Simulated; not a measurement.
```yaml
crystal:
  periodic: [false, false, false]
  atoms:
    - {symbol: Cr, position_ang: [0.933207, 1.062487, 1.121000]}
    - {symbol: Br, position_ang: [0.667384, 1.057163, 3.552940]}
    - {symbol: N, position_ang: [0.943493, 0.970030, -1.012633]}
    - {symbol: C, position_ang: [0.223476, 0.095330, -1.662047]}
    - {symbol: C, position_ang: [0.149034, 0.044600, -3.044100]}
    - {symbol: C, position_ang: [0.990774, 0.976245, -3.836021]}
    - {symbol: C, position_ang: [1.841017, 1.829227, -3.112154]}
    - {symbol: C, position_ang: [1.733107, 1.818240, -1.685621]}
    - {symbol: H, position_ang: [-0.483657, -0.554993, -1.087138]}
    - {symbol: H, position_ang: [-0.528210, -0.707204, -3.572015]}
    - {symbol: H, position_ang: [0.997134, 0.962103, -4.886883]}
    - {symbol: H, position_ang: [2.401785, 2.597238, -3.588022]}
    - {symbol: H, position_ang: [2.361912, 2.459903, -1.052172]}
    - {symbol: Br, position_ang: [3.347819, 1.092037, 1.131257]}
    - {symbol: N, position_ang: [-1.256796, 1.040698, 0.964339]}
    - {symbol: C, position_ang: [-2.042435, 0.341488, 1.850241]}
    - {symbol: C, position_ang: [-3.434767, 0.301135, 1.736140]}
    - {symbol: C, position_ang: [-4.048382, 1.066987, 0.760188]}
    - {symbol: C, position_ang: [-3.251761, 1.835554, -0.188799]}
    - {symbol: C, position_ang: [-1.897460, 1.788692, -0.003069]}
    - {symbol: H, position_ang: [-1.510461, -0.138975, 2.644030]}
    - {symbol: H, position_ang: [-4.061369, -0.228517, 2.459227]}
    - {symbol: H, position_ang: [-5.111674, 1.123222, 0.637988]}
    - {symbol: H, position_ang: [-3.621079, 2.541158, -0.953138]}
    - {symbol: H, position_ang: [-1.168525, 2.428015, -0.633089]}
    - {symbol: Br, position_ang: [0.787788, 3.526065, 1.026850]}
    - {symbol: N, position_ang: [1.095083, -1.175705, 1.144092]}
    - {symbol: C, position_ang: [1.908165, -1.647154, 0.210423]}
    - {symbol: C, position_ang: [2.097803, -2.998316, 0.109693]}
    - {symbol: C, position_ang: [1.566645, -3.866394, 1.022800]}
    - {symbol: C, position_ang: [0.698180, -3.311620, 2.062557]}
    - {symbol: C, position_ang: [0.619424, -1.862364, 2.048035]}
    - {symbol: H, position_ang: [2.405185, -0.951746, -0.512123]}
    - {symbol: H, position_ang: [2.809543, -3.398544, -0.644948]}
    - {symbol: H, position_ang: [1.683120, -4.964296, 1.031077]}
    - {symbol: H, position_ang: [0.300082, -3.862929, 2.881815]}
    - {symbol: H, position_ang: [-0.006875, -1.418931, 2.889640]}
basis:
  gaussian: {orbitals: ANO-RCC-VTZP, fitting: {mean_field: def2-universal-jkfit}}
magnetization: {spin_polarized: true, initial_magnetization: 3}
hamiltonian: {xc: {name: CAM-B3LYP}, dispersion: d3bjatm}
scf: {omitted_lower_state_checks: [starts]}
output: {forces: true}
```

```sh
$ dft run in.yaml --threads 2 --pin off --events-out ev --progress --plain --max-ram 32768MiB --backend cuda --devices 0, --max-vram 18GiB
```

(1) Does this run fit into the memory that it is given?

## Answers

(1) No. It has 938 basis functions, and the program plans for 48 GiB where 32 GiB are given.

Run time: the calculation behind this (37 atoms in its input) lasted 76 s of wall time on one NVIDIA H100 GPU, with 2 threads of AMD EPYC 7R13. The host and GPU were shared, and the program was a development build.
